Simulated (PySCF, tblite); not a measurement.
Isomers of C5H7NO3S, one GFN2-xTB conformer each. Single-point energies are computed at PBE0/pcSseg-1 (PySCF, gas phase, no added dispersion term), electronic only.

**Question.** Rank them by PBE0/pcSseg-1 energy, lowest first (kcal/mol).
A. `[CH2:1]=[N:2][C:3]1=[CH:4][CH2:5][S:6](=[O:7])(=[O:8])[CH2:9][O:10]1` with C1–N2–C3–C4 -167°, C3–C4–C5–S6 -8°, C4–C5–S6–O7 151°, C5–S6–C9–O10 -61°, S6–C9–O10–C3 54°
B. `[CH2:1]=[N:2][C:3]1=[CH:4][O:5][CH2:6][S:7](=[O:8])(=[O:9])[CH2:10]1` with C1–N2–C3–C4 -41°, C3–C4–O5–C6 7°, C4–O5–C6–S7 -41°, O5–C6–S7–O8 175°, C6–S7–C10–C3 -47°
C. `[CH2:1]=[N:2][C:3]1=[CH:4][CH2:5][S:6](=[O:7])(=[O:8])[O:9][CH2:10]1` with C1–N2–C3–C4 -51°, C3–C4–C5–S6 -19°, C4–C5–S6–O7 -65°, C5–S6–O9–C10 -70°, S6–O9–C10–C3 56°
D. `[CH2:1]=[N:2][C:3]1=[CH:4][CH2:5][O:6][S:7](=[O:8])(=[O:9])[CH2:10]1` with C1–N2–C3–C4 50°, C3–C4–C5–O6 -11°, C4–C5–O6–S7 51°, C5–O6–S7–O8 176°, O6–S7–C10–C3 53°

**Answer.** C (0.0), D (0.5), A (4.3), B (11.1).

Neighbours under 2.5 kcal/mol apart (C=NC1=CCS(=O)(=O)OC1 and C=NC1=CCOS(=O)(=O)C1) can change places with a better method, another conformer or zero-point energy. GFN2-xTB itself gives, in the same order: 0.0, 0.0, 20.4, 23.1. Both levels put the same isomer lowest; measured from each level's own lowest isomer, the values differ by up to 16.1 kcal/mol (C=NC1=CCS(=O)(=O)CO1: 20.4 against 4.3).

**Question.** Which frontier levels, dipoles and rotational constants go with these structures?

**Answer.** 
| SMILES | HOMO (eV, PBE0/pcSseg-1) | LUMO (eV) | dipole (D) | A, B, C (MHz) |
| --- | --- | --- | --- | --- |
| C=NC1=CCS(=O)(=O)OC1 | -7.34 | -1.61 | 5.37 | 3004, 795.8, 743.2 |
| C=NC1=CCOS(=O)(=O)C1 | -7.27 | -1.53 | 5.39 | 2439, 885.2, 770.9 |
| C=NC1=CCS(=O)(=O)CO1 | -7.20 | -1.61 | 3.75 | 2888, 793.7, 726.3 |
| C=NC1=COCS(=O)(=O)C1 | -6.79 | -1.40 | 4.23 | 2303, 878.2, 751.0 |

**Question.** What happens when harmonic zero-point energies from GFN2-xTB frequencies are added?

**Answer.** 
```json
{"SMILES": "C=NC1=CCS(=O)(=O)OC1", "ZPE (kcal/mol)": "75.2", "electronic (kcal/mol)": "0.0", "with ZPE (kcal/mol)": "0.0"}
{"SMILES": "C=NC1=CCOS(=O)(=O)C1", "ZPE (kcal/mol)": "75.2", "electronic (kcal/mol)": "0.5", "with ZPE (kcal/mol)": "0.5"}
{"SMILES": "C=NC1=CCS(=O)(=O)CO1", "ZPE (kcal/mol)": "74.5", "electronic (kcal/mol)": "4.3", "with ZPE (kcal/mol)": "3.6"}
{"SMILES": "C=NC1=COCS(=O)(=O)C1", "ZPE (kcal/mol)": "74.7", "electronic (kcal/mol)": "11.1", "with ZPE (kcal/mol)": "10.5"}
```

The zero-point energies span 0.7 kcal/mol. The order is unchanged.

Wall time of the runs with 17 atoms in the input: PBE0/pcSseg-1 NMR shielding in PySCF (4 runs), 39 to 53 s each. They ran on one thread of Intel Xeon Platinum 8375C. Each time covers all that its run computed. The hosts were shared with other jobs.
